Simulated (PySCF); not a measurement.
PySCF input (M06-2X/def2-TZVPD):

```python
from pyscf import gto, scf, dft

mol = gto.M(
    atom='''
    C    -2.42956915    0.23161949   -0.22362836
    C    -1.02485410    0.41971847    0.35357583
    C    -0.01323258   -0.33430258   -0.50003007
    S     1.66925762   -0.19644793    0.26799349
    H    -2.72075701   -0.81937018   -0.22368972
    H    -3.15000360    0.77896397    0.38257465
    H    -2.49480775    0.60946303   -1.24472208
    H    -0.77171117    1.48264684    0.37504922
    H    -0.99174765    0.05270141    1.38202476
    H     0.06069889    0.03953640   -1.51904958
    H    -0.19531939   -1.40974798   -0.51169328
    H     1.90783705    1.11569498    0.04633173
    H     2.45362390   -0.60893391   -0.75422594
    ''',
    basis='def2-tzvpd',
    charge=1,
    spin=0,
    verbose=4,
)

mf = dft.RKS(mol, xc='m062x').density_fit(auxbasis='def2-universal-jkfit')
mf.grids.level = 4
mf.conv_tol = 1e-9
mf.max_cycle = 100
mf.max_memory = 1500
mf.kernel()
if not mf.converged:
    mf = mf.newton()
    mf.kernel(mf.make_rdm1())
mf.analyze()
```

Output:

```
PySCF version 2.14.0

[INPUT] verbose = 4
[INPUT] num. atoms = 13
[INPUT] num. electrons = 42
[INPUT] charge = 1
[INPUT] spin (= nelec alpha-beta = 2S) = 0
[INPUT] symmetry False subgroup None
[INPUT] Mole.unit = angstrom
[INPUT] Symbol           X                Y                Z      unit          X                Y                Z       unit  Magmom
[INPUT]  1 C     -2.429569150000   0.231619490000  -0.223628360000 AA   -4.591220294192   0.437697401211  -0.422596354086 Bohr   0.0
[INPUT]  2 C     -1.024854100000   0.419718470000   0.353575830000 AA   -1.936693566638   0.793152957721   0.668161482966 Bohr   0.0
[INPUT]  3 C     -0.013232580000  -0.334302580000  -0.500030070000 AA   -0.025005952121  -0.631740318936  -0.944919886347 Bohr   0.0
[INPUT]  4 S      1.669257620000  -0.196447930000   0.267993490000 AA    3.154439733143  -0.371232785438   0.506434299266 Bohr   0.0
[INPUT]  5 H     -2.720757010000  -0.819370180000  -0.223689720000 AA   -5.141485600391  -1.548385234836  -0.422712307681 Bohr   0.0
[INPUT]  6 H     -3.150003600000   0.778963970000   0.382574650000 AA   -5.952644095394   1.472028564204   0.722961310701 Bohr   0.0
[INPUT]  7 H     -2.494807750000   0.609463030000  -1.244722080000 AA   -4.714503380942   1.151718209748  -2.352183832399 Bohr   0.0
[INPUT]  8 H     -0.771711170000   1.482646840000   0.375049220000 AA   -1.458322758568   2.801796467052   0.708740309032 Bohr   0.0
[INPUT]  9 H     -0.991747650000   0.052701410000   1.382024760000 AA   -1.874131443181   0.099591231278   2.611648293768 Bohr   0.0
[INPUT] 10 H      0.060698890000   0.039536400000  -1.519049580000 AA    0.114704278165   0.074712967951  -2.870587675836 Bohr   0.0
[INPUT] 11 H     -0.195319390000  -1.409747980000  -0.511693280000 AA   -0.369100153917  -2.664037586859  -0.966960158980 Bohr   0.0
[INPUT] 12 H      1.907837050000   1.115694980000   0.046331730000 AA    3.605289514798   2.108357950752   0.087554280577 Bohr   0.0
[INPUT] 13 H      2.453623900000  -0.608933910000  -0.754225940000 AA    4.636677183687  -1.150718317861  -1.425280462643 Bohr   0.0

nuclear repulsion = 173.035910936822
number of shells = 100
number of NR pGTOs = 327
number of NR cGTOs = 238
basis = def2-tzvpd
ecp = {}

******** <class 'pyscf.df.df_jk.DFRKS'> ********
method = DFRKS
initial guess = minao
damping factor = 0
level_shift factor = 0
DIIS = <class 'pyscf.scf.diis.CDIIS'>
diis_start_cycle = 1
diis_space = 8
diis_damp = 0
SCF conv_tol = 1e-09
SCF conv_tol_grad = None
SCF max_cycles = 100
direct_scf = False
XC library pyscf.dft.libxc version 7.1.2
    S. Lehtola, C. Steigemann, M. J. T. Oliveira, and M. A. L. Marques,  SoftwareX 7, 1–5 (2018)
XC functionals = m062x
    Y. Zhao and D. G. Truhlar,  Theor. Chem. Acc. 120, 215 (2008)
    Y. Zhao and D. G. Truhlar,  Theor. Chem. Acc. 120, 215 (2008)
radial grids:
    Treutler-Ahlrichs [JCP 102, 346 (1995); DOI:10.1063/1.469408] (M4) radial grids

becke partition: Becke, JCP 88, 2547 (1988); DOI:10.1063/1.454033
pruning grids: <function nwchem_prune>
grids dens level: 4
symmetrized grids: False
atomic radii adjust function: <function treutler_atomic_radii_adjust>
small_rho_cutoff = 0
Set gradient conv threshold to 3.16228e-05
Initial guess from minao.
[...]
cycle= 9 E= -517.608757345026  delta_E= -8.56e-10  |g|= 1.16e-05  |ddm|= 0.000141
  HOMO = -0.568768303523637  LUMO = -0.187076955493485  gap/eV = 10.38635
Extra cycle  E= -517.608757345059  delta_E= -3.25e-11  |g|= 7.47e-06  |ddm|= 3.74e-05
converged SCF energy = -517.608757345059
**** SCF Summaries ****
Total Energy =                        -517.608757345058848
Nuclear Repulsion Energy =             173.035910936821836
One-electron Energy =                -1043.107870854153589
Two-electron Energy =                  352.463202572272792
Two-electron Coulomb Energy =          397.457606703854481
DFT Exchange-Correlation Energy =      -44.994404131581703
HOMO-LUMO gap [eV] =                    10.386350611742635
**** MO energy ****
MO #1   energy= -90.2080853618265  occ= 2
MO #2   energy= -10.7895307167993  occ= 2
MO #3   energy= -10.7212258076555  occ= 2
MO #4   energy= -10.6770121829765  occ= 2
MO #5   energy= -8.56519515998316  occ= 2
MO #6   energy= -6.48365360142703  occ= 2
MO #7   energy= -6.48316523758186  occ= 2
MO #8   energy= -6.48069927067503  occ= 2
MO #9   energy= -1.15642669789212  occ= 2
MO #10  energy= -1.05549933633819  occ= 2
MO #11  energy= -0.948113718723175 occ= 2
MO #12  energy= -0.860166527705633 occ= 2
MO #13  energy= -0.775325418721373 occ= 2
MO #14  energy= -0.755603160943549 occ= 2
MO #15  energy= -0.713265474106265 occ= 2
MO #16  energy= -0.672710582490757 occ= 2
MO #17  energy= -0.649898694840675 occ= 2
MO #18  energy= -0.622524398704289 occ= 2
MO #19  energy= -0.586380715830005 occ= 2
MO #20  energy= -0.577831764386855 occ= 2
MO #21  energy= -0.568768303523637 occ= 2
MO #22  energy= -0.187076955493485 occ= 0
MO #23  energy= -0.179673515669014 occ= 0
MO #24  energy= -0.161448850413928 occ= 0
MO #25  energy= -0.1149047891519   occ= 0
MO #26  energy= -0.108751214476712 occ= 0
MO #27  energy= -0.104027010864542 occ= 0
MO #28  energy= -0.076809896455255 occ= 0
MO #29  energy= -0.0741708504317885 occ= 0
MO #30  energy= -0.0687219859171774 occ= 0
MO #31  energy= -0.0555227189348734 occ= 0
MO #32  energy= -0.0494180299951431 occ= 0
MO #33  energy= -0.0423719873387861 occ= 0
MO #34  energy= -0.0340995684703633 occ= 0
MO #35  energy= -0.0150359483718554 occ= 0
MO #36  energy= -0.0111885064936337 occ= 0
MO #37  energy= 0.00464477101580184 occ= 0
MO #38  energy= 0.00840774249708547 occ= 0
MO #39  energy= 0.026778381440058  occ= 0
MO #40  energy= 0.0301776687223829 occ= 0
MO #41  energy= 0.0369763679095196 occ= 0
MO #42  energy= 0.042919071228127  occ= 0
MO #43  energy= 0.0466600445083368 occ= 0
MO #44  energy= 0.052387790953576  occ= 0
MO #45  energy= 0.0592559111317787 occ= 0
MO #46  energy= 0.0648446722764332 occ= 0
MO #47  energy= 0.0722134122081608 occ= 0
MO #48  energy= 0.0787821048450104 occ= 0
MO #49  energy= 0.0950049797705068 occ= 0
MO #50  energy= 0.103147360977997  occ= 0
MO #51  energy= 0.116027233898189  occ= 0
MO #52  energy= 0.12216306724263   occ= 0
MO #53  energy= 0.125061942995162  occ= 0
MO #54  energy= 0.133387965529518  occ= 0
MO #55  energy= 0.141042178169413  occ= 0
MO #56  energy= 0.144551078203241  occ= 0
MO #57  energy= 0.152670395458723  occ= 0
MO #58  energy= 0.156105224720969  occ= 0
MO #59  energy= 0.164673099137747  occ= 0
MO #60  energy= 0.168592435810126  occ= 0
MO #61  energy= 0.172459280712168  occ= 0
MO #62  energy= 0.175641481642081  occ= 0
MO #63  energy= 0.177946383898246  occ= 0
MO #64  energy= 0.186944112105499  occ= 0
MO #65  energy= 0.195973481424048  occ= 0
MO #66  energy= 0.20414155742314   occ= 0
MO #67  energy= 0.214626451362242  occ= 0
MO #68  energy= 0.216957949798999  occ= 0
MO #69  energy= 0.220617698035983  occ= 0
MO #70  energy= 0.223739944619918  occ= 0
MO #71  energy= 0.229351927735612  occ= 0
MO #72  energy= 0.245793554549174  occ= 0
MO #73  energy= 0.256182745235696  occ= 0
MO #74  energy= 0.27136629706161   occ= 0
MO #75  energy= 0.281537253172274  occ= 0
MO #76  energy= 0.286738303616385  occ= 0
MO #77  energy= 0.29976348548094   occ= 0
MO #78  energy= 0.302405088174043  occ= 0
MO #79  energy= 0.305934776802276  occ= 0
MO #80  energy= 0.309360777903579  occ= 0
MO #81  energy= 0.314041882218198  occ= 0
MO #82  energy= 0.332765301118505  occ= 0
MO #83  energy= 0.339821289775395  occ= 0
MO #84  energy= 0.352748451664159  occ= 0
MO #85  energy= 0.355289306931306  occ= 0
MO #86  energy= 0.355775273221923  occ= 0
MO #87  energy= 0.37337277238069   occ= 0
MO #88  energy= 0.388109171475455  occ= 0
MO #89  energy= 0.401331010832117  occ= 0
MO #90  energy= 0.417149942924609  occ= 0
MO #91  energy= 0.439372773159013  occ= 0
MO #92  energy= 0.445446621990769  occ= 0
MO #93  energy= 0.457067073158048  occ= 0
MO #94  energy= 0.474266991219772  occ= 0
MO #95  energy= 0.485367121134621  occ= 0
MO #96  energy= 0.490882133261212  occ= 0
MO #97  energy= 0.50086529663695   occ= 0
MO #98  energy= 0.512007856133834  occ= 0
MO #99  energy= 0.52888466534506   occ= 0
MO #100 energy= 0.536980265907893  occ= 0
MO #101 energy= 0.567817306074436  occ= 0
MO #102 energy= 0.571420928890256  occ= 0
MO #103 energy= 0.576713629161938  occ= 0
MO #104 energy= 0.57899202835524   occ= 0
MO #105 energy= 0.589483096720928  occ= 0
MO #106 energy= 0.597368261078609  occ= 0
MO #107 energy= 0.60667954840033   occ= 0
[...]
```

It need not be the lowest isomer of its formula.
